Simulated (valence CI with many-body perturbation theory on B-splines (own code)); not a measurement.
Og CVI: fill in the table

Level of theory: valence CI with perturbative core correlation (CI+MBPT): three valence electrons over a frozen Dirac-Fock core [Ne], radial functions for each j: 11 s, 11 p, 9 d, 7 f, 5 g, 2 h, 1 i, with the one-electron correlation potential Σ1, the two-electron term Σ2, the three-electron term Σ3, Breit, model QED; selected CI, second order for the rest (own B-spline code, finite nucleus).

No measured spectrum was set against this ion. As an estimate, large intervals hold to a few tenths of a per cent, small ones and those within an open d or f shell to about a per cent. The start configuration was taken from a lighter ion of the sequence.

| Level | E (eV) |
| --- | --- |
| (3s^2 3p1/2) J=1/2 | 0.0 |
| (3s 3p1/2^2) J=1/2 | 323.1 |
| (3s^2 3p3/2) J=3/2 | 4128.3 |
| (3s 3p1/2 3p3/2) J=3/2 [a] | 4387.6 |
| (3s 3p1/2 3p3/2) J=5/2 | 4421.2 |
| (3s 3p1/2 3p3/2) J=3/2 [b] | 4453.9 |
| (3s 3p1/2 3p3/2) J=1/2 | 4476.3 |
| (3s^2 3d3/2) J=3/2 | 4559.8 |
| (3s 3p1/2 3d3/2) J=3/2 [a] | 4759.3 |
| (3p1/2^2 3p3/2) J=3/2 | 4787.6 |
| (3s 3p1/2 3d3/2) J=5/2 | 4800.9 |
| (3s 3p1/2 3d3/2) J=1/2 | ? |
| (3s 3p1/2 3d3/2) J=3/2 [b] | ? |
| (3p1/2^2 3d3/2) J=3/2 | 5158.5 |
| (3s^2 3d5/2) J=5/2 | ? |
| (3s 3p1/2 3d5/2) J=5/2 [a] | 5498.0 |
| (3s 3p1/2 3d5/2) J=7/2 | ? |
| (3s 3p1/2 3d5/2) J=5/2 [b] | ? |
| (3s 3p1/2 3d5/2) J=3/2 | 5552.6 |
| (3p1/2^2 3d5/2) J=5/2 | ? |

Levels are named by their leading jj configuration (3d3/2^4 stands for four electrons in 3d with j = 3/2), which in mixed levels can hold well under half, so a name can repeat and another be missing. Letters in brackets count levels of one name in rising energy.

Problem. The levels stand in rising order. What does the calculation give for the missing energies?

Solution. (3s 3p1/2 3d3/2) J=1/2 4860.3; (3s 3p1/2 3d3/2) J=3/2 [b] 4882.2; (3s^2 3d5/2) J=5/2 5233.4; (3s 3p1/2 3d5/2) J=7/2 5527.6; (3s 3p1/2 3d5/2) J=5/2 [b] 5548.7; (3p1/2^2 3d5/2) J=5/2 5887.7.

The run behind this took 1.8 min on one thread of Arm Neoverse V1. The host was shared with other jobs.
